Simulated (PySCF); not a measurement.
Geometry:
| atom | x (Å) | y (Å) | z (Å) |
| --- | --- | --- | --- |
| B1 | 0.266 | -0.297 | -1.525 |
| O2 | 0.175 | -0.309 | 0.165 |
| C3 | -1.135 | -0.504 | 0.687 |
| C4 | 0.920 | 0.719 | 0.811 |
| H5 | -1.579 | -1.324 | 0.114 |
| H6 | -1.734 | 0.412 | 0.566 |
| H7 | -1.058 | -0.777 | 1.749 |
| H8 | 0.409 | 1.688 | 0.699 |
| H9 | 1.033 | 0.462 | 1.873 |
| H10 | 1.898 | 0.749 | 0.320 |
| F11 | 1.601 | -0.259 | -1.738 |
| F12 | -0.405 | 0.838 | -1.849 |
| F13 | -0.360 | -1.450 | -1.851 |

Geometry: PBE0-D3(BJ)/def2-SVP; GIAO shifts from PySCF 2.14.0 with density-fitted response routines, gas phase, non-relativistic, averaged over equivalent atoms.

At B3LYP/pcSseg-1 (149 basis functions, 38 s wall time (31 s CPU) on 1 thread of an Intel Xeon, shared host):
```tsv
atoms	δ (ppm)
B1	0.2
O2	45.7
C3/C4	61.0
H5/H6/H7/H8/H9/H10	3.56
F11/F12/F13	-169.4
```

Scale: $^{11}$B (σ = 97.83 ppm) against BF3·OEt2; $^{17}$O (σ = 334.04 ppm) vs H2O; $^{13}$C (σ = 179.24 ppm) and $^{1}$H (σ = 31.38 ppm) against TMS; $^{19}$F (σ = 171.94 ppm) vs CFCl3 (reference shieldings calculated alike).

Estimate the result of repeating the calculation with PBE0/pcSseg-1.

Answers


```json
{"atoms": "B1", "δ at PBE0/pcSseg-1": "0.3", "change": "+0.1"}
{"atoms": "O2", "δ at PBE0/pcSseg-1": "39.3", "change": "-6.4"}
{"atoms": "C3/C4", "δ at PBE0/pcSseg-1": "60.3", "change": "-0.7"}
{"atoms": "H5/H6/H7/H8/H9/H10", "δ at PBE0/pcSseg-1": "3.55", "change": "-0.01"}
{"atoms": "F11/F12/F13", "δ at PBE0/pcSseg-1": "-165.9", "change": "+3.5"}
```

Shifts are taken against calculated references (same method and geometry level): $^{11}$B (σref 100.73) vs BF3·OEt2; H2O for $^{17}$O (σref 334.56); TMS for $^{13}$C (σref 184.41), $^{1}$H (σref 31.27); $^{19}$F (σref 177.25) vs CFCl3.

The largest change is at O2 (oxygen bonded to 2 C, B). Cost: 149 basis functions, 57 s wall time (47 s CPU) on 1 thread of an Intel Xeon, shared host.

Unscaled 19F shifts against computed CFCl3 carry errors that often reach 10 to 50 ppm. Experimental scales use liquid or dissolved standards, which lie at an offset from isolated H2O (liquid H2O: subtract about 36 ppm).
